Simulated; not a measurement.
Reactions of C3H8OSi (`OCC=C[SiH3]`).

Gas-phase electronic energies from the program, PBE0-D4/def2-TZVP geometries. CCSD(T)/CBS is the MP2 limit (def2-TZVPP, def2-QZVPP) plus CCSD(T) − MP2 in def2-TZVPP, frozen cores. This one scheme is used for every species. Double bonds are as drawn, so ΔE can hold a change between cis and trans. Triplets are unrestricted, without spin–orbit coupling. For Sc outer-core shells are correlated without core-valence functions, which leaves a few kJ/mol of doubt a bond. Scalar relativity is left out up to krypton. Each species was taken in one conformer, which may not be the lowest.

Task: Order these by ΔE at CCSD(T)/CBS, lowest first. (Best estimate.)
A. `OC/C=C/[SiH3]` → `[CH2]` (triplet) + `O/C=C/[SiH3]`
B. `OC/C=C/[SiH3]` → `C[Si]1(C)CO1`
C. `OC/C=C/[SiH3]` → `CC[SiH]1CO1`
D. `OC/C=C/[SiH3]` + H–F → `FC/C=C/[SiH3]` + H₂O
E. `OC/C=C/[SiH3]` + `CCl` → `[SiH3]/C=C\CCl` + CH₃OH
F. `OC/C=C/[SiH3]` + `[OH][Sc]([OH])[OH]` → `[OH][Sc]([OH])[O][SiH3]` + `C=CCO`
G. `OC/C=C/[SiH3]` → `C=CCO` + `[SiH2]`
H. `OC/C=C/[SiH3]` → `OC1([SiH3])CC1`

Result: B (-132.8 kJ/mol), F (-115.4 kJ/mol), C (-70.0 kJ/mol), D (-2.0 kJ/mol), E (+11.9 kJ/mol), H (+33.7 kJ/mol), G (+236.6 kJ/mol), A (+407.6 kJ/mol).

Largest T1 diagnostic: 0.016, for `[OH][Sc]([OH])[OH]`.

Wall-clock times of runs on species here (2 to 13 atoms): PBE0-D4/def2-TZVPP single point (16 runs), 0.15 to 5.5 s each; CCSD(T)/def2-TZVPP single point (16 runs), 0.25 s to 5.8 min each. They ran on 2 to 4 threads of various AMD EPYC, Arm Neoverse and Intel Xeon processors (where recorded). Some hosts were shared with other jobs. The program was a development build.
